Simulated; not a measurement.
**Cost against result**

Saddle point of CH₅BF₂O, closed shell (BHF₂ ([F][BH][F]) + CH₄O ([CH3][OH]) → CH₃BF₂O ([CH3][O][B]([F])[F]) + H₂; bonds formed: H2–H5; dative contacts that become bonds: B1–O6; bonds broken: B1–H2, H5–O6), PBE0-D4/def2-TZVP structure:

```
10
angstrom
B -0.7091 0.0537 -0.9894
H 0.3603 -0.1597 -1.8640
F -1.5369 0.9412 -1.5490
F -1.2113 -1.1407 -0.6310
H 0.7275 0.2671 -0.9841
O 0.2077 0.6873 0.0577
C 0.4873 -0.0323 1.2572
H -0.3886 -0.0022 1.9055
H 1.3247 0.4605 1.7496
H 0.7385 -1.0749 1.0475
```

Barriers are electronic and count from the start structure reached by relaxing down the imaginary mode.

Computed with an electronic-structure code (basis: as named in each row); correlated methods freeze the cores. B3LYP uses VWN-RPA correlation. Extrapolation: Hartree–Fock as exp(−7.88 √X), correlation as X^−2.97.

Times are rough, for one single point on 4 threads of a shared host (Intel Xeon).

The estimate by CCSD(T) at an estimated basis limit (MP2 extrapolated from triple and quadruple zeta, plus CCSD(T) − MP2 in triple zeta) is 1.351 eV.

```json
{"method": "HF", "basis": "STO-3G", "time (s)": "under 1", "barrier (eV)": "2.905", "method less estimate": "1.554"}
{"method": "PBE-D4", "basis": "STO-3G", "time (s)": "under 1", "barrier (eV)": "1.406", "method less estimate": "0.055"}
{"method": "SPW92", "basis": "def2-SVP", "time (s)": "under 1", "barrier (eV)": "0.702", "method less estimate": "-0.649"}
{"method": "PBE-D4", "basis": "def2-SVP", "time (s)": "1", "barrier (eV)": "0.889", "method less estimate": "-0.462"}
{"method": "B3LYP-D4", "basis": "6-31G", "time (s)": "1", "barrier (eV)": "1.637", "method less estimate": "0.286"}
{"method": "PBE0-D4", "basis": "def2-SVP", "time (s)": "1", "barrier (eV)": "1.081", "method less estimate": "-0.270"}
{"method": "SPW92", "basis": "def2-TZVPP", "time (s)": "2", "barrier (eV)": "0.842", "method less estimate": "-0.509"}
{"method": "PBE-D4", "basis": "def2-TZVPP", "time (s)": "3", "barrier (eV)": "1.010", "method less estimate": "-0.341"}
{"method": "BLYP-D4", "basis": "def2-TZVPP", "time (s)": "3", "barrier (eV)": "1.155", "method less estimate": "-0.196"}
{"method": "BHLYP-D4", "basis": "def2-TZVPP", "time (s)": "4", "barrier (eV)": "1.451", "method less estimate": "0.100"}
{"method": "B3LYP-D4", "basis": "def2-TZVPP", "time (s)": "4", "barrier (eV)": "1.264", "method less estimate": "-0.087"}
{"method": "PBE0-D4", "basis": "def2-TZVPP", "time (s)": "4", "barrier (eV)": "1.163", "method less estimate": "-0.187"}
{"method": "CAM-B3LYP-D4", "basis": "def2-TZVPP", "time (s)": "4", "barrier (eV)": "1.300", "method less estimate": "-0.051"}
{"method": "wB97M-V", "basis": "def2-SVP", "time (s)": "4", "barrier (eV)": "1.170", "method less estimate": "-0.181"}
{"method": "r2SCAN-D4", "basis": "def2-TZVPP", "time (s)": "5", "barrier (eV)": "1.116", "method less estimate": "-0.235"}
{"method": "r2SCAN0-D4", "basis": "def2-TZVPP", "time (s)": "6", "barrier (eV)": "1.229", "method less estimate": "-0.122"}
{"method": "CCSD(T)", "basis": "def2-SVP", "time (s)": "8", "barrier (eV)": "1.327", "method less estimate": "-0.024"}
{"method": "B97M-V", "basis": "def2-TZVPP", "time (s)": "8", "barrier (eV)": "1.190", "method less estimate": "-0.161"}
{"method": "RPA on PBE", "basis": "def2-TZVPP", "time (s)": "8", "barrier (eV)": "1.339", "method less estimate": "-0.012"}
{"method": "B2PLYP", "basis": "def2-TZVPP", "time (s)": "9", "barrier (eV)": "1.303", "method less estimate": "-0.048"}
{"method": "PBE-QIDH", "basis": "def2-TZVPP", "time (s)": "9", "barrier (eV)": "1.278", "method less estimate": "-0.072"}
{"method": "wB97X-V", "basis": "def2-TZVPP", "time (s)": "10", "barrier (eV)": "1.303", "method less estimate": "-0.048"}
{"method": "wB97M-V", "basis": "def2-TZVPP", "time (s)": "10", "barrier (eV)": "1.290", "method less estimate": "-0.061"}
{"method": "MP2", "basis": "def2-QZVPP", "time (s)": "36", "barrier (eV)": "1.292", "method less estimate": "-0.059"}
{"method": "CCSD(T)", "basis": "def2-TZVPP", "time (s)": "150", "barrier (eV)": "1.348", "method less estimate": "-0.002"}
```

All methods are single points on the PBE0-D4 structures.

No T1 diagnostic of these runs exceeds 0.013.

The step is the kind of ligand exchange by which a precursor binds to a hydroxyl group, or is hydrolysed, in atomic layer deposition of oxides.

Labels in which every atom is bracketed show which atoms are joined, not bond orders.
